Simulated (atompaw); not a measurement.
## Building the PAW (atompaw) potential for cadmium (PBE, scalar-relativistic).

atompaw 4.2.0.5 was run on this input:

```
Cd 48
GGA-PBE scalarrelativistic loggrid 1500 logderivrange -2 5 176
5 5 4 0 0 0
5 1 0
0 0 0
c
c
c
c
v
c
c
c
v
c
c
1
3.00 2.90 2.00 1.65
y
1.05
n
y
0.45
n
modrrkj vanderbiltortho sinc
2 -0.5 troulliermartins
2.00
3.00
3.00
3.00
PWSCFOUT
UPFDX 0.0125d0 UPFXMIN -7.d0 UPFZMESH 48.d0
END
```

Command:

```bash
atompaw < Cd.input > Cd.log
```

Resulting log (summary file):

```
[... start of the log left out ...]
   5  1      0.0000000E+00 -8.6977204E-02

 Total energy
   Total                    :   -11189.30769433656678
   Valence                  :     -309.24379760249587

 PAW parameters:
       lmax =            1
         rc =    3.0149649684068973
        irc =         1122
   rc_shape =    2.9121575588226625
    rc_vloc =    2.0055707784634649
    rc_core =    1.6571587324926254
   Vloc: Norm-conserving Troullier-Martins with l= 2;e=  -5.0000E-01
   Projector type: modified RKKJ projectors + Vanderbilt ortho.
   Sinc^2 compensation charge shape zeroed at   2.9122E+00

 Number of basis functions     4
 No.   n  nodes  l      Energy         Cp coeff         Occ
  1    5    4    0   -0.4159827E+00 -0.3712799E+01  0.2000000E+01
  2  999    5    0    0.1050000E+01 -0.2216547E-01  0.0000000E+00
  3    5    3    1   -0.8697720E-01 -0.5038694E+00  0.0000000E+00
  4  999    4    1    0.4500000E+00  0.9838521E+00  0.0000000E+00

 Eigenvalues of overlap operator (in the basis of projectors):
    1       -6.31577931E+00
    2       -1.43817198E-01
    3        7.01422955E+01
    4        2.01303752E+04

The overlap operator has at least one negative eigenvalue!
It might be not positive definite...
Program is stopping.
This probably means that your projectors are too similar
or that your PAW basis is incomplete.
Advice: try to change your input parameters (f.i. : reference energies).
```

The run stopped because the overlap operator built from these waves and projectors is not positive definite.

The run took about 3.4 s on one core of a shared server CPU.
